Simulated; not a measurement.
Es IV, configuration [Rn] 5f9 6d1 (not the ground configuration).

Method: scalar-relativistic Kohn-Sham, r2SCAN, spin-polarised, spherical densities, finite nucleus; open shells are filled with parallel spins first (spin-orbit coupling, left out, can overturn this in heavy ions); meta-GGA in the generalised Kohn-Sham scheme; Fermi nuclear charge, rms radius 5.85 fm (estimated from 0.836 A^(1/3) + 0.57 fm); computed with a radial shooting solver on a logarithmic mesh with Libxc functionals.

Energy parts (eV):
| part | energy |
|---|---|
| total | -919653.88 |
| kinetic | 1117688.84 |
| electron-nucleus | -2358036.97 |
| Hartree | 335364.31 |
| exchange-correlation | -14670.07 |

Orbitals (lengths in bohr, moments of r in powers of bohr):
orbital  occ.  eigenvalue (eV)   <1/r>
1s up       1        -139172.1   140.8
1s down     1        -139172.1   140.8
2s up       1        -26851.15   33.28
2s down     1        -26851.12   33.28
2p up       3        -21688.10   26.56
2p down     3        -21688.06   26.56
3s up       1        -6979.388   12.18
3s down     1        -6978.318   12.18
3p up       3        -5566.095   10.32
3p down     3        -5564.953   10.32
3d up       5        -4472.187   9.471
3d down     5        -4471.297   9.472
4s up       1        -1887.346   5.332
4s down     1        -1886.850   5.330
4p up       3        -1425.695   4.601
4p down     3        -1425.401   4.599
4d up       5        -1006.914   4.148
4d down     5        -1006.523   4.147
4f up       7        -581.6163   3.805
4f down     7        -580.7344   3.804
5s up       1        -461.7247   2.444
5s down     1        -458.7784   2.455
5p up       3        -315.3312   2.087
5p down     3        -311.3208   2.097
5d up       5        -172.2503   1.760
5d down     5        -167.5659   1.767
5f up       7         -40.4530   1.251
5f down     2         -35.9260   1.238
6s up       1         -93.6492   1.065
6s down     1         -90.0540   1.051
6p up       3         -57.2168  0.8419
6p down     3         -54.5232  0.8304
6d up       1         -25.5267  0.5730
6d down     0         -23.3110  0.5651

The highest occupied level is 6d up at -25.527 eV. Summed over all electrons, <r^2> = 51.15 bohr^2, which gives a Langevin (diamagnetic) susceptibility term of -40.5 x 10^-6 cm^3/mol.

The run behind this needed 0.28 s on one thread (processor not recorded).
